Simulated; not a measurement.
Results of a calculation; reference values are marked as such.
Species: Og I. Configuration: [Rn] 5f14 6d10 7s2 7p6 (a chosen configuration; the ground configuration is not known). Level of theory: Dirac Kohn-Sham, PBE, spin-unpolarised, spherical densities, finite nucleus; Fermi nuclear charge, rms radius 6.14 fm (estimated from 0.836 A^(1/3) + 0.57 fm) (a radial shooting solver on a logarithmic mesh with Libxc functionals).

Radial electron density D(r) = 4 pi r^2 rho(r):

```
   r/bohr * D(r) (the largest magnitude, 249, reaches the edge; | marks zero)
0.0009489 |                     *
 0.001114 |                         *
 0.001296 |                            *
 0.001521 |                                *
 0.001785 |                                   *
 0.002095 |                                       *
 0.002458 |                                          *
 0.002885 |                                              *
 0.003386 |                                                *
 0.003973 |                                                  *
 0.004662 |                                                  *
 0.005471 |                                                  *
 0.006421 |                                                *
 0.007535 |                                              *
 0.008772 |                                           *
  0.01029 |                                         *
  0.01208 |                                        *
  0.01418 |                                         *
  0.01664 |                                           *
  0.01952 |                                               *
  0.02291 |                                                  *
  0.02688 |                                                    *
  0.03155 |                                                   *
  0.03702 |                                                *
  0.04345 |                                             *
  0.05099 |                                            *
  0.05983 |                                               *
  0.06965 |                                                   *
  0.08174 |                                                      *
  0.09592 |                                                   *
   0.1126 |                                            *
   0.1321 |                                       *
    0.155 |                                       *
   0.1819 |                                          *
   0.2135 |                                         *
   0.2505 |                                 *
    0.294 |                        *
    0.345 |                  *
   0.4049 |                  *
   0.4751 |                  *
   0.5531 |                *
   0.6491 |            *
   0.7617 |        *
   0.8939 |      *
    1.049 |    *
    1.231 |   *
    1.445 |  *
    1.695 | *
    1.989 |*
    2.334 |*
     2.74 |*
    3.215 *
    3.743 *
    4.392 *
    5.154 *
    6.048 *
    7.098 *
    8.329 *
    9.775 *
```

D(r) has 5 maxima, at r = 0.00470, 0.0278, 0.0817, 0.194, 0.442 bohr, and minima at 0.0124, 0.0490, 0.141, 0.377 bohr, inside which lie 2.36, 10.38, 30.20, 63.88 electrons.

Time and hardware: the calculation behind this took 0.27 s (wall time) on one thread (processor not recorded).
